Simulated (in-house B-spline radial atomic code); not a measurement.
Whole-atom quantities along the 3-electron series, configuration [He] 2s1. Computed with a radial B-spline atomic code at the basis-set limit: non-relativistic Hartree-Fock, average of the configuration, point nuclei.

This level leaves out relativity, spin-orbit splitting included, which matters for heavy ions.

| ion | Z | E/Z² (Eh) | Σ<r²> (bohr²) | n(0)/Z³ (bohr⁻³) | Lamb diamagnetic shielding (ppm) | repulsion over attraction |
| --- | --- | --- | --- | --- | --- | --- |
| At82+ | 85 | -1.113 | 0.0068251 | 0.66973 | 3376.62 | 0.0053328 |
| Rn83+ | 86 | -1.1132 | 0.0066651 | 0.6698 | 3416.56 | 0.005271 |
| Fr84+ | 87 | -1.1133 | 0.0065108 | 0.66988 | 3456.5 | 0.0052106 |
| Ra85+ | 88 | -1.1134 | 0.0063617 | 0.66995 | 3496.43 | 0.0051515 |
| Ac86+ | 89 | -1.1136 | 0.0062177 | 0.67002 | 3536.37 | 0.0050938 |
| Th87+ | 90 | -1.1137 | 0.0060786 | 0.67009 | 3576.31 | 0.0050373 |
| Pa88+ | 91 | -1.1138 | 0.005944 | 0.67016 | 3616.25 | 0.0049821 |
| U89+ | 92 | -1.1139 | 0.0058139 | 0.67023 | 3656.19 | 0.0049281 |
| Np90+ | 93 | -1.114 | 0.005688 | 0.6703 | 3696.13 | 0.0048753 |
| Pu91+ | 94 | -1.1142 | 0.0055662 | 0.67036 | 3736.07 | 0.0048236 |

Q: With what power of Z does the column «Σ<r²> (bohr²)» change over this range?

A: A fit of the logarithm of its size against log Z from Z = 85 to 94 has slope -2.03. Unscreened non-relativistic hydrogenic orbitals would give -2.

Time and hardware: 10 timed runs behind this needed 0.02 to 0.06 s of wall time each (median 0.02 s), on one thread (processor not recorded).
